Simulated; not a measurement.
Hs+, 107 electrons, occupied as [Rn] 5f14 6d5 7p2 (not the ground configuration).

All-electron calculation, scalar-relativistic Kohn-Sham, LDA (Slater exchange, Perdew-Wang correlation), spin-polarised, spherical densities, point nucleus; open shells are filled with parallel spins first (spin-orbit coupling, left out, can overturn this in heavy ions). Program: a radial shooting solver on a logarithmic mesh with Libxc functionals.

Energy parts (hartree):
| part | energy |
|---|---|
| total | -42603.5987 |
| kinetic | 55417.3965 |
| electron-nucleus | -112691.3160 |
| Hartree | 15287.5995 |
| exchange-correlation | -617.2788 |

Orbitals (lengths in bohr, moments of r in powers of bohr):
\begin{tabular}{lrrrr}
orbital & occ. & eigenvalue (hartree) & <r^2> & <r^4> \\ \hline
1s up & 1 & -6432.822 & 0.0001582 & 7.711e-08 \\
1s down & 1 & -6432.821 & 0.0001582 & 7.711e-08 \\
2s up & 1 & -1286.893 & 0.002315 & 9.641e-06 \\
2s down & 1 & -1286.888 & 0.002315 & 9.641e-06 \\
2p up & 3 & -986.0230 & 0.002342 & 0.00001109 \\
2p down & 3 & -986.0178 & 0.002342 & 0.00001109 \\
3s up & 1 & -341.3461 & 0.01502 & 0.0003425 \\
3s down & 1 & -341.3434 & 0.01502 & 0.0003425 \\
3p up & 3 & -260.7805 & 0.01765 & 0.0004880 \\
3p down & 3 & -260.7778 & 0.01765 & 0.0004879 \\
3d up & 5 & -209.1609 & 0.01499 & 0.0003893 \\
3d down & 5 & -209.1568 & 0.01499 & 0.0003893 \\
4s up & 1 & -95.59440 & 0.06737 & 0.006467 \\
4s down & 1 & -95.58953 & 0.06737 & 0.006467 \\
4p up & 3 & -69.54475 & 0.08410 & 0.01022 \\
4p down & 3 & -69.53999 & 0.08410 & 0.01022 \\
4d up & 5 & -49.89536 & 0.09066 & 0.01244 \\
4d down & 5 & -49.88995 & 0.09066 & 0.01243 \\
4f up & 7 & -31.07501 & 0.08294 & 0.01164 \\
4f down & 7 & -31.06991 & 0.08293 & 0.01164 \\
5s up & 1 & -24.11437 & 0.2638 & 0.09663 \\
5s down & 1 & -24.10399 & 0.2638 & 0.09663 \\
5p up & 3 & -15.53752 & 0.3521 & 0.1750 \\
5p down & 3 & -15.52760 & 0.3520 & 0.1748 \\
5d up & 5 & -8.51724 & 0.4603 & 0.3132 \\
5d down & 5 & -8.50585 & 0.4595 & 0.3116 \\
5f up & 7 & -2.09172 & 0.7599 & 1.026 \\
5f down & 7 & -2.06674 & 0.7468 & 0.9782 \\
6s up & 1 & -4.41654 & 1.166 & 1.921 \\
6s down & 1 & -4.36822 & 1.152 & 1.872 \\
6p up & 3 & -2.27192 & 1.866 & 5.105 \\
6p down & 3 & -2.18673 & 1.830 & 4.899 \\
6d up & 5 & -0.68790 & 4.119 & 28.15 \\
6d down & 0 & -0.56627 & 4.140 & 29.50 \\
7p up & 2 & -0.36064 & 13.52 & 271.8 \\
7p down & 0 & -0.27151 & 16.22 & 409.9 \\
\end{tabular}

The highest occupied level is 7p up at -9.813 eV. The configuration is held as typed, so some empty levels lie below it. The density falls to 0.001 e/bohr^3 at r = 4.84 bohr. Summed over all electrons, <r^2> = 81.84 bohr^2, which gives a Langevin (diamagnetic) susceptibility term of -64.8 x 10^-6 cm^3/mol.

Cost: the run behind this needed 0.41 s (wall time) on one thread (processor not recorded).
